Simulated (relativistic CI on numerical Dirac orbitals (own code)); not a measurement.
What each ingredient does to the levels of Ra⁵⁹⁺

Base calculation: Dirac-Coulomb-Breit CI, orbitals from a KLI potential per configuration, a model potential for QED, unscaled Slater integrals.

CI space (outside the closed core [Ar]): 3d¹⁰4s, 3d¹⁰4p, 3d¹⁰4d, 3d¹⁰4f, 3d¹⁰5s, 3d¹⁰5p, 3d¹⁰5d, 3d¹⁰5f, 3d¹⁰5g, 3d⁹4p², 3d¹⁰6s, 3d⁹4s², 3d⁸4s4p², 3d¹⁰6p, 3d⁹4p4d, 3d¹⁰6d. Levels of other configurations are missing.

Variants: (1) P86 correlation estimate; (2) non-relativistic limit. Shifts of the energy above 3d¹⁰4s ²S1/2, in eV, for the lowest level and the first level of each name with at least 55 % of one term (blank where a level changes its place among those of its configuration and J or its character, or is not in the variant):

```
        Level     Base   Δ(1)     Δ(2)
 3d¹⁰4s ²S1/2     0.00   0.00     0.00
3d¹⁰4p ²P°1/2   134.70  +0.08   -24.63
3d¹⁰4p ²P°3/2   388.96  +0.08  -278.90
 3d¹⁰4d ²D3/2   587.00  +0.17  -291.15
 3d¹⁰4d ²D5/2   639.90  +0.17  -344.05
3d¹⁰4f ²F°5/2   848.48  -0.49  -343.30
3d¹⁰4f ²F°7/2   863.81  -0.49  -358.64
 3d¹⁰5s ²S1/2  1605.08  -0.20  -181.81
3d¹⁰5p ²P°1/2  1671.00  -0.16  -192.59
3d¹⁰5p ²P°3/2  1791.86  -0.16  -313.44
 3d¹⁰5d ²D3/2  1887.32  -0.14  -318.85
 3d¹⁰5d ²D5/2  1913.22  -0.14  -344.75
3d¹⁰5f ²F°5/2  2006.51  -0.47  -344.12
3d¹⁰5f ²F°7/2  2015.15  -0.47  -352.75
 3d¹⁰5g ²G7/2  2065.63  +0.43  -348.54
 3d¹⁰5g ²G9/2  2069.39  +0.43  -352.29
 3d⁹4s² ²D5/2  2409.77  +1.54  +391.83
 3d¹⁰6s ²S1/2  2411.70  -0.02  -257.64
3d¹⁰6p ²P°1/2  2448.48  -0.03  -263.12
3d¹⁰6p ²P°3/2  2515.42  -0.03  -330.06
 3d⁹4s² ²D3/2  2562.21  +1.54  +239.38
 3d¹⁰6d ²D3/2  2568.60   0.00  -332.87
```

At this charge energies of transitions that change n are usually good to better than 1 %, and those within a shell (Δn = 0) to a few per cent.

Ionisation energy from the two ground configurations alone: base 4038.65 eV. The NIST ASD value (semi-empirical) is 4040 eV.

LS names give the leading component of a level, which can be under half, so a name can repeat, a term be missing and a line seem to break the LS rules.

Time and hardware: 3 timed runs behind this took 0.62 to 0.89 s of wall time each, on one thread (processor not recorded).
